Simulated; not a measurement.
Results of a calculation; reference values are marked as such.
The lawrencium ion Lr86+, configuration [Ne] 3s2 3p5 (the NIST ground configuration). Code: a radial shooting solver on a logarithmic mesh with Libxc functionals. Model: Dirac Kohn-Sham, PBE, spin-unpolarised, spherical densities, finite nucleus; open shells fill j = l - 1/2 first; Fermi nuclear charge, rms radius 5.95 fm (estimated from 0.836 A^(1/3) + 0.57 fm).

Spin-orbit splittings of the eigenvalues, e(l+1/2) - e(l-1/2), with zeta = 2 splitting/(2l+1) and mean radii in bohr:

| shell | occ. | splitting (eV) | zeta (eV) | <r> j=l-1/2 | <r> j=l+1/2 |
|---|---|---|---|---|---|
| 2p | 6 | 6940 | 4627 | 0.03704 | 0.04859 |
| 3p | 5 | 1879 | 1253 | 0.1082 | 0.1259 |

The run behind this took 0.06 s of wall time on one thread (processor not recorded).
